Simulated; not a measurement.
`[SeH]C1CO1` + `BCC1CC=N1` → `[SeH]C1CC=N1` + `BCC1CO1`  (redistribution)

Gas-phase electronic energies from the program, PBE0-D4/def2-TZVP geometries. CBS: MP2 limit from def2 TZ/QZ plus the TZ coupled-cluster correction, frozen cores. Functionals use def2-TZVPP. For Se outer-core shells are correlated without core-valence functions, which leaves a few kJ/mol of doubt a bond. Scalar relativity is left out up to krypton. One conformer a species, not always the lowest.

`[SeH]C1CO1`:

Z-matrix (Å, degrees):
```
C
C 1 1.458
O 1 1.400 2 59.7
Se 1 1.940 2 121.2 3 -101.0
H 1 1.087 2 120.4 3 103.7
H 2 1.087 1 119.6 3 -102.5
H 2 1.086 1 118.7 3 103.4
H 4 1.470 1 93.9 2 -99.0
```

`BCC1CC=N1`:

```xyz
14

B    -2.040    0.829    0.743
C    -0.517    0.897    0.443
C     0.171   -0.432    0.246
C     1.630   -0.456   -0.286
C     0.949   -1.145   -1.425
N    -0.258   -1.124   -1.004
H    -2.524   -0.153    1.231
H    -2.737    1.786    0.563
H    -0.111    1.389    1.348
H    -0.283    1.584   -0.377
H     0.010   -1.080    1.113
H     2.354   -1.045    0.281
H     2.060    0.523   -0.511
H     1.296   -1.572   -2.366
```

`[SeH]C1CC=N1`:

```xyz
10

Se   -1.466    1.635    0.327
C    -0.104    0.466   -0.426
C    -0.278   -1.020   -0.037
C     1.072   -0.763    0.552
N     1.206    0.478    0.262
H    -0.803    2.875   -0.097
H    -0.010    0.671   -1.492
H    -1.072   -1.230    0.684
H    -0.339   -1.733   -0.861
H     1.792   -1.381    1.087
```

`BCC1CO1`:

Z-matrix (Å, degrees):
```
C
C 1 1.499
B 1 1.554 2 116.6
H 1 1.107 2 109.0 3 -115.4
H 1 1.095 2 110.8 3 130.2
O 2 1.420 1 115.9 3 -81.5
C 2 1.459 1 122.8 3 -150.0
H 2 1.090 1 115.3 3 54.4
H 3 1.197 1 120.0 2 164.7
H 3 1.198 1 121.0 2 -19.2
H 7 1.088 2 119.1 1 -0.9
H 7 1.087 2 120.2 1 -154.0
```

(1) Is it downhill or uphill in electronic energy at CCSD(T)/CBS, and by how much? (Estimate.)

(2) What do these levels give: B2PLYP, PBE, PBE0, SCS-MP2/def2-QZVPP, MP2/CBS(def2), CCSD/CBS(def2)? (Best estimate.)

Largest T1 diagnostic among the species: 0.011.

Answers

(1) Computed: Downhill: ΔE = -9.9 kJ/mol.

(2) The calculation gave: B2PLYP -8.5, PBE -7.0, PBE0 -8.4, SCS-MP2/def2-QZVPP -9.9, MP2/CBS(def2) -11.3, CCSD/CBS(def2) -9.9 kJ/mol.

Wall times of runs on species here (8 to 14 atoms): PBE0-D4/def2-TZVPP single point (4 runs), 1.5 to 3.6 s each; PBE0-D4/def2-TZVP relaxation (4 runs), 16 to 48 s each; MP2/def2-QZVPP single point (4 runs), 11 to 43 s each; PBE0-D4/def2-TZVP vibrational analysis (2 runs), 60 s to 2.7 min each; CCSD(T)/def2-TZVPP single point (4 runs), 42 s to 16 min each. They ran on 2 to 4 threads of various AMD EPYC and Arm Neoverse processors (where recorded). Some hosts were shared, and the program was a development build.
